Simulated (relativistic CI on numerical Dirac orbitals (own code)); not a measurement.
# Level scheme of Fl36+

Method of calculation: Dirac-Coulomb-Breit CI, orbitals from a KLI potential per configuration, a model potential for QED, unscaled Slater integrals (own radial code, finite nucleus).

CI space (outside the closed core [Kr] 4d10 4f14): 5s2.5p6.5d10, 5s2.5p6.5d9.5f, 5s2.5p6.5d9.6s, 5s2.5p6.5d9.5g, 5s2.5p5.5d10.5f, 5s2.5p6.5d9.6p, 5s2.5p5.5d10.5g, 5s.5p6.5d10.5f, 5s2.5p6.5d9.6d. Double excitations out of closed p, d and f shells are left out; levels of such configurations are missing from the list, as are those of other unlisted configurations, and high levels can miss mixing partners.

```csv
No.,Configuration,Term,J,E (Ry),%,Next component (%),Landé g
1,5s2.5p6.5d10,1S,0,0.0000,100,,
2,5s2.5p6.5d9.5f,3P°,0,15.0924,100,,
3,5s2.5p6.5d9.5f,3P°,1,15.3075,73,27 3D°,1.225
4,5s2.5p6.5d9.5f,3H°,5,15.5456,55,40 1H°,1.023
5,5s2.5p6.5d9.5f,3D°,2,15.5898,53,25 3F°,1.091
6,5s2.5p6.5d9.5f,3F°,3,15.7624,57,19 3D°,1.065
7,5s2.5p6.5d9.5f,3G°,4,15.7977,50,25 1G°,1.025
8,5s2.5p6.5d9.5f,3H°,6,16.1852,100,,1.163
9,5s2.5p6.5d9.5f,1D°,2,16.2669,51,31 3P°,1.105
10,5s2.5p6.5d9.5f,3F°,4,16.5049,65,31 1G°,1.154
11,5s2.5p6.5d9.5f,3G°,5,16.6230,81,18 1H°,1.159
12,5s2.5p6.5d9.5f,3D°,3,16.6957,45,44 1F°,1.122
13,5s2.5p6.5d9.5f,3D°,1,17.2508,66,25 3P°,0.790
14,5s2.5p6.5d9.5f,3H°,4,18.5066,82,15 1G°,0.834
15,5s2.5p6.5d9.6s,3D,3,18.5214,100,,1.330
16,5s2.5p6.5d9.5f,3F°,2,18.6397,48,41 1D°,0.888
17,5s2.5p6.5d9.6s,1D,2,18.6421,57,43 3D,1.068
18,5s2.5p6.5d9.5f,3G°,3,18.9741,70,25 1F°,0.826
19,5s2.5p6.5d9.5f,3D°,2,19.1940,44,41 3P°,1.235
20,5s2.5p6.5d9.5f,3H°,5,19.3941,44,42 1H°,1.039
21,5s2.5p6.5d9.5f,3F°,3,19.5743,38,35 3D°,1.138
22,5s2.5p6.5d9.5f,3G°,4,19.6221,47,29 1G°,1.071
23,5s2.5p6.5d9.5f,1P°,1,21.3203,90,7 3D°,0.973
24,5s2.5p6.5d9.6s,3D,1,21.5666,100,,0.494
25,5s2.5p6.5d9.6s,3D,2,21.6430,57,43 1D,1.091
26,5s2.5p6.5d9.6p,3P°,2,22.6366,50,34 3D°,1.293
27,5s2.5p6.5d9.6p,3F°,3,22.6931,45,33 1F°,1.105
28,5s2.5p6.5d9.6p,3F°,2,25.6820,76,19 1D°,0.759
29,5s2.5p6.5d9.6p,3D°,1,25.9170,49,32 1P°,0.841
30,5s2.5p6.5d9.6p,3F°,4,30.6087,100,,1.247
```

Energies count from the lowest computed level; ° marks odd parity.

The mean weight of the leading LS term, summed over parents, in these 30 levels is 66 %, and that of the leading jj configuration (from the same eigenvectors) 97 %, so jj coupling describes them better and the LS labels are nominal.

At this charge energies of transitions that change n are usually good to better than 1 %, and those within a shell (Δn = 0) to a few per cent.

LS names give the leading component of a level, which can be under half, so a name can repeat, a term be missing and a line seem to break the LS rules.

Time and hardware: the calculation behind this took 1.3 s (wall time) on one thread of Arm Neoverse N1. The host was shared, so the time is rough.
